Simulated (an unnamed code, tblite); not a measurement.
Forces on mer-VBr3(THF)3 (C12H24Br3O3V) at its PBE-D4/def2-SVP geometry. The state is a triplet with charge 0.

The xTB rows come from tblite. Single mean-field runs in def2-TZVP are fitted with def2-universal-jkfit.

GFN1-xTB (tblite), largest force 1.25 eV/Å:

```xyz
43
positions Å, forces eV/Å
Br    2.065   -1.442    0.062   -0.016   -0.015    0.018
Br   -1.974    1.350   -0.787    0.012    0.019    0.017
Br    0.381   -0.385   -3.075    0.004   -0.004   -0.035
C    -1.341   -0.261    2.152    0.346    0.154   -0.527
C    -0.931   -0.140    3.616   -0.185   -0.169    0.417
C     0.033    1.054    3.582    0.081    0.276    0.397
C     0.793    0.812    2.282   -0.209   -0.293   -0.544
C     0.850    2.982   -1.045   -0.075   -0.678    0.198
C     2.100    3.817   -1.281    0.106    0.516    0.039
C     3.006    2.809   -1.996    0.347    0.116   -0.347
C     2.736    1.521   -1.228   -0.685   -0.117    0.436
C    -0.661   -3.172   -0.464    0.046    0.706    0.039
C    -1.842   -4.077   -0.780   -0.128   -0.492    0.138
C    -2.523   -3.300   -1.913   -0.258   -0.208   -0.381
C    -2.405   -1.856   -1.440    0.562    0.239    0.544
O    -0.174    0.175    1.407   -0.118    0.118    0.969
O     1.352    1.643   -0.747    0.730    0.925   -0.407
O    -1.180   -1.816   -0.629   -0.637   -1.018   -0.330
V     0.085   -0.086   -0.678    0.084   -0.086   -0.693
H    -1.588   -1.289    1.824    0.117    0.348    0.263
H    -2.184    0.410    1.874    0.263   -0.216    0.195
H    -1.801    0.014    4.284    0.404    0.003   -0.334
H    -0.399   -1.056    3.950   -0.227    0.430   -0.182
H    -0.534    2.007    3.531    0.250   -0.456   -0.004
H     0.707    1.102    4.460   -0.311   -0.100   -0.412
H     1.152    1.730    1.777   -0.191   -0.271    0.307
H     1.651    0.114    2.397   -0.294    0.250    0.062
H     0.219    3.301   -0.194    0.330   -0.071   -0.288
H     0.207    2.925   -1.948    0.266    0.070    0.284
H     1.885    4.724   -1.880    0.110   -0.474    0.211
H     2.550    4.140   -0.318   -0.209   -0.205   -0.453
H     2.690    2.693   -3.054    0.128    0.073    0.487
H     4.079    3.085   -1.984   -0.523   -0.101    0.070
H     2.803    0.606   -1.844   -0.014    0.382    0.139
H     3.384    1.400   -0.336   -0.179    0.091   -0.351
H    -0.260   -3.256    0.564   -0.250   -0.010   -0.367
H     0.180   -3.316   -1.175   -0.329   -0.007    0.222
H    -1.518   -5.095   -1.072   -0.143    0.509    0.057
H    -2.518   -4.169    0.097    0.317    0.095   -0.427
H    -1.962   -3.436   -2.861   -0.242    0.045    0.446
H    -3.576   -3.597   -2.090    0.494    0.131    0.165
H    -2.296   -1.121   -2.258   -0.029   -0.336    0.227
H    -3.243   -1.541   -0.785    0.255   -0.168   -0.265
```

GFN2-xTB (tblite), largest force 0.81 eV/Å:

```
Br -0.138 0.068 -0.110
Br 0.160 -0.089 -0.055
Br -0.074 0.074 0.596
C 0.523 0.250 -0.485
C -0.186 -0.186 0.449
C 0.075 0.299 0.422
C -0.395 -0.380 -0.523
C 0.070 -0.742 0.114
C 0.105 0.526 0.026
C 0.361 0.129 -0.396
C -0.750 -0.061 0.302
C -0.073 0.745 -0.090
C -0.124 -0.505 0.128
C -0.261 -0.232 -0.428
C 0.656 0.154 0.447
O -0.056 0.056 0.465
O 0.425 0.592 -0.261
O -0.366 -0.651 -0.201
V 0.046 -0.049 -0.392
H 0.111 0.342 0.212
H 0.308 -0.214 0.241
H 0.480 -0.023 -0.377
H -0.233 0.479 -0.213
H 0.262 -0.510 -0.019
H -0.373 -0.089 -0.478
H -0.172 -0.277 0.257
H -0.348 0.258 0.096
H 0.319 -0.056 -0.266
H 0.320 0.071 0.222
H 0.133 -0.540 0.280
H -0.225 -0.226 -0.481
H 0.125 0.070 0.547
H -0.609 -0.125 0.050
H 0.049 0.414 0.136
H -0.214 0.117 -0.324
H -0.245 -0.020 -0.341
H -0.366 -0.024 0.151
H -0.180 0.588 0.101
H 0.339 0.109 -0.455
H -0.253 0.062 0.503
H 0.584 0.151 0.161
H -0.090 -0.369 0.216
H 0.282 -0.186 -0.224
```

PBE-D4/def2-TZVP (unnamed code), largest force 0.36 eV/Å:

```
Br 0.041 -0.029 -0.009
Br -0.035 0.025 -0.027
Br 0.006 -0.006 -0.050
C -0.346 -0.099 0.035
C -0.089 -0.163 0.203
C 0.041 0.212 0.172
C 0.330 0.111 0.092
C -0.266 0.221 -0.079
C 0.026 0.249 0.079
C 0.169 0.017 -0.212
C 0.286 -0.185 -0.061
C 0.271 -0.227 0.043
C -0.052 -0.222 0.129
C -0.115 -0.074 -0.237
C -0.260 0.156 -0.171
O 0.022 -0.022 -0.166
O -0.066 -0.089 0.104
O 0.043 0.113 0.094
V 0.000 -0.002 -0.017
H 0.097 0.282 0.103
H 0.249 -0.173 0.093
H 0.230 -0.025 -0.199
H -0.137 0.244 -0.098
H 0.148 -0.256 0.005
H -0.175 -0.035 -0.250
H -0.129 -0.247 0.143
H -0.255 0.183 -0.018
H 0.202 -0.098 -0.220
H 0.195 0.014 0.240
H 0.047 -0.259 0.148
H -0.118 -0.095 -0.248
H 0.084 0.034 0.280
H -0.295 -0.078 0.021
H -0.029 0.284 0.169
H -0.183 0.056 -0.229
H -0.141 0.036 -0.280
H -0.247 0.040 0.184
H -0.073 0.287 0.065
H 0.176 0.034 -0.229
H -0.149 0.033 0.252
H 0.285 0.090 0.071
H -0.019 -0.233 0.234
H 0.232 -0.104 -0.158
```

Wall times with 43 atoms in the input: PBE-D4/def2-TZVP single point in the unnamed code, 7.5 s on one NVIDIA H100 GPU, with 4 threads of AMD EPYC 7R13. The times give a sense of scale. The hosts and some GPUs were shared with other jobs. The unnamed code was a development build.
